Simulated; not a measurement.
`[OH][AlH][CH2][GaH2]` → `[OH][GaH][CH2][AlH2]`  (isomerisation)

Calculated with an electronic-structure code (gas phase, PBE0-D4/def2-TZVP geometries, no zero-point term in ΔE). CBS: MP2 limit from def2 TZ/QZ plus the TZ coupled-cluster correction, frozen cores. Functionals use def2-TZVPP. B3LYP here is the variant with VWN-RPA as its local correlation; programs differ in this. For Ga outer-core shells are correlated without core-valence functions, which leaves a few kJ/mol of doubt a bond. Scalar relativity is left out up to krypton. One conformer a species, not always the lowest. Close contacts that the SMILES don't draw, and that count in the energies: Ga···O 2.25 Å in `[OH][AlH][CH2][GaH2]`.

`[OH][AlH][CH2][GaH2]`:

```xyz
10

O    -1.287   -0.148   -0.746
Al   -0.082   -1.362   -0.434
C     1.145   -0.267    0.546
Ga   -0.036    1.352    0.368
H    -2.128   -0.132   -1.199
H    -0.316   -2.829   -0.976
H     2.121   -0.144    0.071
H     1.302   -0.577    1.582
H    -0.996    1.718    1.562
H     0.277    2.391   -0.773
```

`[OH][GaH][CH2][AlH2]`:

```xyz
10

O     1.513   -0.853   -1.816
Ga   -0.168   -0.339   -1.459
C    -0.460    0.808    0.102
Al   -0.287   -0.090    1.810
H     2.173   -0.501   -1.215
H    -1.220   -0.923   -2.449
H    -1.451    1.259   -0.006
H     0.307    1.589    0.044
H     1.150   -0.217    2.474
H    -1.556   -0.733    2.516
```

```tsv
level	ΔE (kcal/mol)
B3LYP-D4	20.5
MP2/def2-TZVPP	21.5
MP2/CBS(def2)	21.0
CCSD/CBS(def2)	20.8
```

Problem. What does CCSD(T)/CBS give? (Estimate.)

Solution. Computed: +20.8 kcal/mol. The listed levels differ from it by -0.3, 0.7, 0.2, 0.0 kcal/mol.

Largest T1 diagnostic among the species: 0.014.

In def2-TZVPP, CCSD(T) changes the Hartree–Fock value by +1.8 kcal/mol (the triples alone add +0.0 kcal/mol) and MP2 changes it by +2.0 kcal/mol. From PBE to PBE0 (25 % exact exchange), in def2-TZVPP and without D4, ΔE moves by +1.4 kcal/mol. The D4 term adds +0.9 kcal/mol with B3LYP and +0.4 kcal/mol with PBE0; it sums over pairs of atoms, weighted by their polarisabilities, and B3LYP, whose exchange is more repulsive, gets the larger term.

CCSD(T)/CBS has its own doubt, a few kJ/mol and more with outer-core shells, so smaller differences from it don't rank the levels.

Wall-clock times of runs on species here (10 atoms): PBE0-D4/def2-TZVPP single point (2 runs), 3.3 to 5 s each; B3LYP-D4/def2-TZVPP single point (2 runs), 5.5 to 7.5 s each; PBE0-D4/def2-TZVP vibrational analysis, 2.3 min; PBE0-D4/def2-TZVP relaxation (2 runs), 98 s to 3.5 min each; CCSD(T)/def2-TZVPP single point (2 runs), 2.1 to 3.2 min each. They ran on 4 threads of Arm Neoverse N1 or Arm Neoverse V2. The hosts were shared, and the program was a development build.
